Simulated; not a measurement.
All-electron atom: the americium ion Am8+ in [Hg] 5f3 6p4. Calculated with a radial shooting solver on a logarithmic mesh with Libxc functionals: scalar-relativistic Kohn-Sham, LDA (Slater exchange, VWN5 correlation), spin-polarised, spherical densities, finite nucleus; open shells are filled with parallel spins first (spin-orbit coupling, left out, can overturn this in heavy ions); Fermi nuclear charge, rms radius 5.9048 fm.

X-ray form factor f0, the Fourier transform of the density (f0(0) = 87):

sin(theta)/lambda (1/angstrom),f0 (electrons)
0.05,86.389
0.1,84.630
0.15,81.924
0.2,78.550
0.25,74.806
0.3,70.955
0.4,63.629
0.5,57.292
0.6,51.938
0.8,43.383
1,36.856
1.25,30.585
1.5,25.607
2,18.532

Timing: the run behind this needed 0.29 s of wall time on one thread (processor not recorded).
